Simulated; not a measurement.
Ionisation ladder of platinum, from Pt22+ to Pt43+. Each ion is in the ground configuration listed by NIST, and IE = E(next ion) - E(this ion). Method: scalar-relativistic Kohn-Sham, r2SCAN, spin-polarised, spherical densities, finite nucleus; open shells are filled with parallel spins first (spin-orbit coupling, left out, can overturn this in heavy ions); meta-GGA in the generalised Kohn-Sham scheme; Fermi nuclear charge, rms radius 5.427 fm; computed with a radial shooting solver on a logarithmic mesh with Libxc functionals.

\begin{tabular}{lrrrrrrr}
species & configuration & E (hartree) & IE, Delta-SCF (eV) & <r> HOMO (bohr) & IE, NIST (eV) & kind & error (eV) \\ \hline
Pt22+ & [Kr] 4d10 4f10 & -18212.1558 & 652.59 & 0.452 & 660 & theory & -7.4 \\
Pt23+ & [Kr] 4d10 4f9 & -18188.1735 & 698.57 & 0.445 & 710 & theory & -11.4 \\
Pt24+ & [Kr] 4d10 4f8 & -18162.5015 & 745.51 & 0.438 & 760 & theory & -14.5 \\
Pt25+ & [Kr] 4d10 4f7 & -18135.1043 & 809.97 & 0.429 & 820 & theory & -10.0 \\
Pt26+ & [Kr] 4d10 4f6 & -18105.3384 & 860.19 & 0.422 & 870 & theory & -9.8 \\
Pt27+ & [Kr] 4d10 4f5 & -18073.7270 & 911.41 & 0.417 & 930 & theory & -18.6 \\
Pt28+ & [Kr] 4d10 4f4 & -18040.2331 & 963.61 & 0.411 & 980 & theory & -16.4 \\
Pt29+ & [Kr] 4d10 4f3 & -18004.8210 & 1016.8 & 0.406 & 1040 & theory & -23.2 \\
Pt30+ & [Kr] 4d10 4f2 & -17967.4561 & 1070.8 & 0.401 & 1090 & theory & -19.2 \\
Pt31+ & [Kr] 4d10 4f1 & -17928.1049 & 1125.7 & 0.396 & 1140 & theory & -14.3 \\
Pt32+ & [Kr] 4d10 & -17886.7355 & 1414.0 & 0.412 & 1402 & theory & +12.0 \\
Pt33+ & [Kr] 4d9 & -17834.7707 & 1467.0 & 0.409 & 1454 & theory & +13.0 \\
Pt34+ & [Kr] 4d8 & -17780.8576 & 1520.4 & 0.406 & 1509 & theory & +11.4 \\
Pt35+ & [Kr] 4d7 & -17724.9853 & 1573.9 & 0.403 & 1567 & theory & +6.9 \\
Pt36+ & [Kr] 4d6 & -17667.1449 & 1627.7 & 0.400 & 1624 & theory & +3.7 \\
Pt37+ & [Kr] 4d5 & -17607.3292 & 1701.8 & 0.396 & 1680 & theory & +21.8 \\
Pt38+ & [Kr] 4d4 & -17544.7879 & 1758.0 & 0.393 & 1763 & theory & -5.0 \\
Pt39+ & [Kr] 4d3 & -17480.1813 & 1814.5 & 0.391 & 1821 & theory & -6.5 \\
Pt40+ & [Kr] 4d2 & -17413.4989 & 1871.2 & 0.388 & 1883 & theory & -11.8 \\
Pt41+ & [Kr] 4d1 & -17344.7325 & 1928.1 & 0.385 & 1941 & theory & -12.9 \\
Pt42+ & [Kr] & -17273.8751 & 2211.7 & 0.385 & 2171 & theory & +40.7 \\
Pt43+ & [Ar] 3d10 4s2 4p5 & -17192.5956 & 2267.6 & 0.383 & 2228 & theory & +39.6 \\
\end{tabular}

Reference values: NIST Atomic Spectra Database (exp. = measured, semi-emp. = semi-empirical, theory = theoretical value adopted there). The ionisation energy per charge of the ion left behind rises most, in proportion, at Pt32+ ([Kr] 4d10), from 35.179 to 42.850 eV. Open shells are spherical and high-spin; term and fine-structure splittings are not resolved. Spin-orbit splitting is averaged out at the scalar-relativistic level.

Cost: 23 timed runs behind this needed 0.15 to 0.22 s of wall time each (median 0.17 s), on one thread (processor not recorded).
